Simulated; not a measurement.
The cluster ReC6⁻: single points at one geometry.

```yaml
crystal:
  periodic: [false, false, false]
  atoms:
    - {symbol: Re, position_ang: [-1.388075, 0.843984, 0.049676]}
    - {symbol: C, position_ang: [-0.987324, -0.709324, -0.888275]}
    - {symbol: C, position_ang: [1.520203, 0.461843, -0.172779]}
    - {symbol: C, position_ang: [0.499465, 1.349681, -0.068275]}
    - {symbol: C, position_ang: [0.583060, -0.536143, 0.352890]}
    - {symbol: C, position_ang: [-0.354271, 0.067470, 1.424047]}
    - {symbol: C, position_ang: [0.126943, -1.477522, -0.697285]}
basis:
  gaussian: {orbitals: def2-TZVPD, initial_orbitals: start.molden}
total_charge: -1
hamiltonian: {xc: lda}
scf: {omitted_lower_state_checks: [starts]}
output: {orbitals: {seedname: orbitals}}
```

The file start.molden holds the orbitals of an earlier run on this structure, at another level or in another basis.

```sh
$ dft run in.yaml --threads 4 --pin off --events-out ev --progress --plain --max-ram 4787MiB
```

Output, abridged:

```
Functional definition: SPW92
1411 factors; their error is unknown
mean field evaluation 1: about -8284.9616 eV, gradient 4.0e1 eV
mean field evaluation 2: about -8285.5707 eV, gradient 1.1e0 eV
mean field evaluation 4: about -8285.5653 eV, gradient 5.0e-1 eV
mean field evaluation 8: about -8285.5657 eV, gradient 1.2e-5 eV
mean field -8285.56570854 eV, -304.4889236306 hartree, gradient 1.2e-5 eV, S^2 0.000000; 0 other end points of the search recorded, 0 dependent functions left out
reference -8285.56575137 eV, -304.4889252046 hartree; 26, 26 occupied and 239, 239 virtual orbitals, 1411 factors
Total energy: -8285.56575137 eV, -304.4889252046 hartree
Checks for a lower state left out: starts
```

Hardware: 4 threads of Arm Neoverse N1 on a shared host. Wall time 3.1 s.

Geometry: B3LYP-D4/def2-SVPD.

In the def2 sets Re takes a core potential; there is no spin–orbit coupling. The restricted singlet is unstable towards broken spin symmetry in Hartree–Fock (as tested in another run); at LDA (SPW92)/def2-TZVPD this wasn't settled. Another isomer (singlet) lies 3.19 eV lower at PBE0-D4/def2-TZVPD; other spin states weren't run for this one.
